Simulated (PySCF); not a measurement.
Start geometry of `CB(C)C([SiH3])=C=C[SiH3]` from GFN2-xTB (Å):
```
atom  x, y, z in Å
C1    -1.012   -0.320   -1.989
B2    -1.231    0.412   -0.605
C3    -2.392    1.473   -0.455
C4    -0.313    0.115    0.606
Si5   -0.419    1.076    2.235
C6     0.578   -0.841    0.546
C7     1.508   -1.737    0.458
Si8    3.230   -1.353   -0.193
H9    -1.950   -0.688   -2.402
H10   -0.311   -1.151   -1.947
H11   -0.624    0.391   -2.720
H12   -3.123    1.133    0.279
H13   -2.928    1.670   -1.380
H14   -2.016    2.424   -0.079
H15   -0.205    2.505    1.977
H16   -1.746    0.887    2.832
H17    0.609    0.589    3.159
H18    1.312   -2.758    0.755
H19    4.211   -1.593    0.872
H20    3.294    0.039   -0.636
H21    3.518   -2.257   -1.314
```

Task: What comes out of this run: PySCF, PBE0-D3(BJ)/def2-SVP geometry optimisation, gas phase?

Result: 
```
atom  x, y, z in Å
C1    -1.3121   -0.2836   -2.4391
B2    -1.5152    0.5065   -1.0979
C3    -2.6433    1.5985   -0.9699
C4    -0.5925    0.2417    0.1498
Si5   -0.7187    1.2272    1.7446
C6     0.3129   -0.7121    0.0859
C7     1.2366   -1.6342   -0.0032
Si8    2.9439   -1.2299   -0.6495
H9    -2.2772   -0.6444   -2.8321
H10   -0.5999   -1.1201   -2.3956
H11   -0.9463    0.4362   -3.1952
H12   -3.3863    1.2553   -0.2261
H13   -3.1798    1.8100   -1.9060
H14   -2.2484    2.5477   -0.5680
H15   -0.4921    2.6809    1.4767
H16   -2.0832    1.0815    2.3391
H17    0.2975    0.7483    2.7276
H18    0.9912   -2.6586    0.3047
H19    3.9767   -1.4613    0.4065
H20    2.9716    0.2009   -1.0690
H21    3.2761   -2.1036   -1.8162
```

The energy falls by 0.105 eV over 4 energy and gradient evaluations, the largest force component goes from 0.0173 to 4.1e-04 Eh/bohr, and the atoms move by 0.050 Å rms after alignment. Among the bonds, Si5–H15, Si5–H16 and Si8–H20 change most and about equally (+0.028 to +0.029 Å). Bonds longer at the end by more than 0.005 Å: 16 of 20; shorter: 3. Among the angles that change most is Si8–C7–H18, from 117.0° to 120.2°. Rotational constants go from 1745, 767.9, 573.7 to 1736, 767.6, 573.9 MHz. The orientation of the end geometry is arbitrary; only internal coordinates are fixed.

The run used 185 basis functions and 31 SCF cycles in all. On Arm Neoverse V1, one thread, no GPU, shared host with 32 logical CPUs at a one-minute load of 19, this took 81 s and 0.86 GiB of memory at its peak.

Not checked by PBE0-D3(BJ)/def2-SVP frequencies.
